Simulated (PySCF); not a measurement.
Au(CO)(CN), C₂AuNO (singlet state).
Structure used (PBE0-D3(BJ)/def2-SVP), in Å, numbered top down from 1:
```
atom  x, y, z in Å
Au1    0.0013    0.0022    0.0223
C2     0.0532    0.0349    1.9670
O3     0.0823    0.0540    3.0943
C4    -0.0519   -0.0336   -1.9608
N5    -0.0849   -0.0575   -3.1229
```

Computed at PBE0/pcSseg-1 (def2-TZVP on Au) (PySCF, non-relativistic but for the core potentials past Kr), with Q(17O) = −0.0256 b, Q(14N) = 0.02044 b: O3, 17O (I = 5/2): χzz = 2.880 MHz, η = 0.000; N5, 14N (I = 1): χzz = -5.137 MHz, η = 0.000.

Question: Find the zero-field quadrupole resonance frequencies of 17O at O3.

Answer: From the eigenvalues of H = χ/[4I(2I − 1)] × [3Iz² − I(I + 1) + η(Ix² − Iy²)], steps between neighbouring levels, labelled as for η = 0: ±1/2↔±3/2 0.432 MHz, ±3/2↔±5/2 0.864 MHz (oxygen bonded to C).

Question: Where would the pure quadrupole (NQR) lines of 14N at N5 fall for the rigid, isolated species?

Answer: From ν± = (3/4)|χ|(1 ± η/3) and ν0 = |χ|η/2: ν+ 3.853 MHz, ν− 3.853 MHz (nitrogen bonded to C).

In a crystal, neighbours and librations shift these lines. Atoms past krypton carry effective core potentials; spin–orbit coupling is left out. The small basis limits the accuracy of the gradients.

These values come from a run that also computed NMR shieldings. On one thread, Arm Neoverse V1, shared host, this took 7.4 s of wall time.
